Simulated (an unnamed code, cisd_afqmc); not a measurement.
Species: C₂H₄Si, charge 0, singlet. C2H4Si (ethynylsilane, SMILES C#C[SiH3]).
B3LYP-D3(BJ)/def2-TZVP minimum from the unnamed code:
```xyz
7

Si    -0.9406    -0.0969    -0.4761
C      0.6810     0.0702     0.3447
C      1.7520     0.1806     0.8869
H     -1.0532     0.9143    -1.5489
H     -1.0582    -1.4514    -1.0572
H     -2.0161     0.1117     0.5168
H      2.6972     0.2780     1.3653
```

Atomisation energy term by term, kcal/mol (programs: unnamed code, cisd_afqmc). Radicals and triplets start from unrestricted determinants; spin-orbit coupling is neglected. Correlated methods leave the cores frozen. Rows without X2C or -DK are non-relativistic. AFQMC/CISD: phaseless, guided by CISD from CCSD amplitudes; bars are statistical, one sigma. Outlying blocks are dropped, and bars are widened where a walk drifts. Over all cases where full CI ran beside it in this data, AFQMC minus full CI had a median of +0.1 mEh and passed +0.4 mEh in a tenth of the cases. CBS(X,Y): correlation extrapolated as X^-3, Hartree-Fock from the larger set (Q,5: extrapolated as (X+1)exp(-9√X)). A bracket is a step between two methods taken in the basis named. 'core' is core correlation in cc-pwCVTZ (1s frozen past Ne), 'X2C' scalar relativity in cc-pVTZ-DK, both at CCSD(T). For partners of very few electrons the exact lower level stands in for a higher one.

| term | basis | kcal/mol |
|---|---|---|
| Hartree-Fock | CBS(cc-pV(Q+d)Z,cc-pV(5+d)Z) | 467.04 |
| CCSD correlation | CBS(cc-pV(Q+d)Z,cc-pV(5+d)Z) | 144.76 |
| (T) | CBS(cc-pV(Q+d)Z,cc-pV(5+d)Z) | 10.37 |
| CCSDT(Q) - CCSD(T) | cc-pV(D+d)Z | 0.58 |
| core correlation | cc-pwCVTZ | 2.02 |
| scalar relativity | X2C, cc-pVTZ-DK | -0.96 |
| minus zero-point energy | B3LYP-D3(BJ)/def2-TZVP, harmonic | -27.33 |
| sum: D0 |  | 596.5 |

The step beyond CCSD(T) by other levels: AFQMC/CISD in cc-pV(D+d)Z 0.00 ± 0.28 kcal/mol.
